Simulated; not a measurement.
Task: The mean radii <r> (bohr) of the occupied orbitals of an atom or ion are listed with their occupations. All-electron calculation, non-relativistic Kohn-Sham, LB94 model potential, spin-polarised, spherical densities, point nucleus. Program: a radial shooting solver on a logarithmic mesh with Libxc functionals.

orbital  occ.      <r>
1s up       1  0.01510
1s down     1  0.01510
2s up       1  0.06285
2s down     1  0.06285
2p up       3  0.05292
2p down     3  0.05292
3s down     1   0.1524
3s up       1   0.1523
3p up       3   0.1438
3p down     3   0.1439
3d up       5   0.1239
3d down     5   0.1240
4s up       1   0.2891
4s down     1   0.2885
4p up       2   0.2831

Name the element and its charge. Open shells, if any, are filled with parallel spins first.

Result: Z = 100, fermium, charge +68: Fm68+ in [Ar] 3d10 4s2 4p2. The 1s radius gives Z: for a bare nucleus <r> = 1.5/Z, 0.015 bohr for Z = 100, and screening makes it slightly larger (0.01510 here). The occupations add up to 32, and the charge is Z minus that.

The calculation behind this took 0.12 s (wall time) on one thread (processor not recorded).
